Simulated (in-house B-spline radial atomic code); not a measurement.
Total energies of neutral atoms against the large-Z expansion E = -0.768745 Z^(7/3) + Z²/2 - 0.269900 Z^(5/3) hartree (Thomas-Fermi, Scott, and Dirac-Schwinger terms). The Hartree-Fock values are computed with a radial B-spline atomic code at the basis-set limit: non-relativistic, point nucleus, average of the ground configuration.

```
atom  Thomas-Fermi  three terms  Hartree-Fock  three terms less HF
   U     -29373.38    -25647.42    -25664.209                16.79
  Np     -30123.76    -26314.50    -26331.264                16.77
  Pu     -30884.98    -26991.48    -27008.468                16.99
  Am     -31657.07    -27678.41    -27695.520                17.11
  Cm     -32440.07    -28375.31    -28392.349                17.04
  Bk     -33234.03    -29082.23    -29099.855                17.62
  Cf     -34038.98    -29799.20    -29817.244                18.04
  Es     -34854.95    -30526.27             ?                    ?
  Fm     -35681.98    -31263.46    -31282.730                19.27
  Md     -36520.12    -32010.82    -32030.933                20.11
  No     -37369.39    -32768.39    -32789.512                21.13
  Lr     -38229.84    -33536.19    -33557.866                21.68
  Rf     -39101.50    -34314.26             ?                    ?
  Db     -39984.41    -35102.65    -35125.489                22.84
  Sg     -40878.60    -35901.38    -35924.666                23.28
```

(1) What is the Hartree-Fock energy of Rf?

(2) What is the Hartree-Fock energy of Es?

(3) How good is each level?

Answers

(1) -34336.597 hartree; the three-term formula lies 22.33 hartree (0.07 %) above it.

(2) -30544.851 hartree; the three-term formula lies 18.58 hartree (0.06 %) above it.

(3) Over these atoms Thomas-Fermi alone overbinds by 13.8 to 14.5 %, and the three-term formula is within 0.07 %; what remains oscillates with the shell structure.

Timing: 15 timed runs behind this took 0.11 to 0.24 s of wall time each (median 0.14 s), on one thread (processor not recorded).
